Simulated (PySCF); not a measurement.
Compound: C6H10ClFSi.
Numbering: `[CH3:1][C:2]([CH3:3])=[CH:4][SiH2:5]/[C:6]([F:7])=[CH:8]/[Cl:9]` (hydrogens: H10, H11, H12 on C1; H13, H14, H15 on C3; H16 on C4; H17, H18 on Si5; H19 on C8)

Geometry (GFN2-xTB, Å), atoms numbered from 1 in this order:
```
atom  x, y, z in Å
C1    -2.543    0.750    0.181
C2    -1.182    0.276   -0.235
C3    -0.377    1.299   -0.972
C4    -0.743   -0.952    0.038
Si5    0.913   -1.708   -0.411
C6     2.280   -0.821    0.576
F7     3.538   -1.188    0.239
C8     2.091    0.077    1.531
Cl9    3.343    0.856    2.422
H10   -3.101   -0.034    0.686
H11   -2.453    1.603    0.853
H12   -3.110    1.078   -0.690
H13   -0.279    2.203   -0.371
H14    0.615    0.931   -1.214
H15   -0.885    1.576   -1.895
H16   -1.425   -1.610    0.565
H17    1.270   -1.580   -1.829
H18    0.945   -3.119   -0.015
H19    1.093    0.373    1.806
```

Computed at PBE0/pcSseg-1 (PySCF, non-relativistic), with Q(35Cl) = −0.0817 b: Cl9, 35Cl (I = 3/2): χzz = -76.46 MHz, η = 0.136.

Problem. Find the zero-field quadrupole resonance frequencies of 35Cl at Cl9.

Solution. From ν = (|χ|/2)√(1 + η²/3): ν = 38.35 MHz (vinyl chlorine). For 37Cl the ratio of quadrupole moments, 0.7881, gives 30.22 MHz.

Problem. Apply the simplest Townes–Dailey estimate (no s hybridisation, no π bonding), ionic character = 1 − χzz/χ0, where χ0 is the coupling for one missing p electron along the bond: −109.74 MHz for 35Cl.

Solution. Cl9 on C8: 1 − (-76.46)/(-109.74) = 0.30. In this model a purely covalent bond gives χ0 and a free halide ion gives zero; s hybridisation or π bonding, where present, is counted here as ionic character.

In a crystal, neighbours and librations shift these lines. Isolated species at its GFN2-xTB geometry (one conformer only). GFN2-xTB bond lengths can be off by several hundredths of an ångström, more for odd bonds, and the gradients follow them. With a basis this small, the couplings can be 20 % off.

Timing: the PBE0/pcSseg-1 NMR shielding run behind this (19 atoms in its input) took 45 s of wall time on one thread of Arm Neoverse V2, with a peak memory of 1 GiB. The host was shared with other jobs, which can slow a run.
